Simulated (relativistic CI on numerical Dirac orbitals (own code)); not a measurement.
# Sensitivity of the levels of Hs9+ to α and to the nuclear radius

Method of calculation: Dirac-Coulomb-Breit CI, orbitals from a KLI potential per configuration, derivatives by finite differences, unscaled Slater integrals, QED left out (own radial code, finite nucleus).

CI space (outside the closed core [Xe] 4f14 5d10): 5f¹³6s²6p⁶, 5f¹⁴6s²6p⁵, 5f¹³6s²6p⁵6d, 5f¹⁴6s²6p⁴6d, 5f¹⁴6s²6p⁴7s, 5f¹²6s²6p⁶6d, 5f¹⁴6s6p⁶, 5f¹³6s²6p⁵6f. Levels of other configurations are missing.

With x = (α/α₀)² − 1 an excitation energy changes as ω = ω₀ + qx; K = 2q/ω₀ is the relative enhancement. Terms are leading LS components, so labels can repeat. The field-shift factor is F = δν/δ⟨r²⟩ for the transition from the lowest level.

Lowest level 5f¹⁴6s²6p⁵ ²P°3/2.

| Level | ω₀ (cm⁻¹) | q (cm⁻¹) | K | F (GHz/fm²) |
| --- | --- | --- | --- | --- |
| 5f¹³6s²6p⁶ ²F°7/2 | 59233 | -174200 | -5.88 | 132 |
| 5f¹³6s²6p⁶ ²F°5/2 | 94879 | -145100 | -3.06 | 151 |
| 5f¹⁴6s²6p⁵ ²P°1/2 | 286227 | 525800 | 3.67 | -805 |
| 5f¹⁴6s²6p⁴6d ⁴D3/2 | 329060 | 12300 | 0.0748 | 114 |
| 5f¹⁴6s²6p⁴6d ⁴D5/2 | 333499 | 15540 | 0.0932 | 114 |
| 5f¹⁴6s²6p⁴6d ²P1/2 | 335273 | 15350 | 0.0916 | 102 |
| 5f¹⁴6s²6p⁴6d ⁴F7/2 | 341147 | 12630 | 0.0741 | 116 |
| 5f¹⁴6s²6p⁴6d ²F7/2 | 359093 | 29260 | 0.163 | 141 |
| 5f¹⁴6s²6p⁴6d ⁴F9/2 | 360732 | 29500 | 0.164 | 145 |
| 5f¹⁴6s²6p⁴6d ²D3/2 | 363328 | 8444 | 0.0465 | 139 |
| 5f¹⁴6s²6p⁴6d ²P1/2 | 368696 | 37660 | 0.204 | 41.8 |
| 5f¹³6s²6p⁵6d ⁴D7/2 | 385400 | -160100 | -0.831 | 243 |
| 5f¹³6s²6p⁵6d ⁴P5/2 | 391902 | -63280 | -0.323 | 238 |

At this charge transitions that keep the count of f electrons are usually good to a few per cent. Levels and lines within the n = 5 or 6 shells can be off by up to 10 % or somewhat more, and those that change n by about 2 %, since core polarisation is missing. Levels that differ in their count of f electrons can be misplaced by several ten thousand cm⁻¹, since the correlation energy of f electrons is missing or only estimated; rates across such gaps can be off by orders of magnitude. The computed lowest level isn't the tabulated ground level, which NIST ASD gives as 5f13 2F°7/2; for such ions that label comes from theory and may be the wrong one.
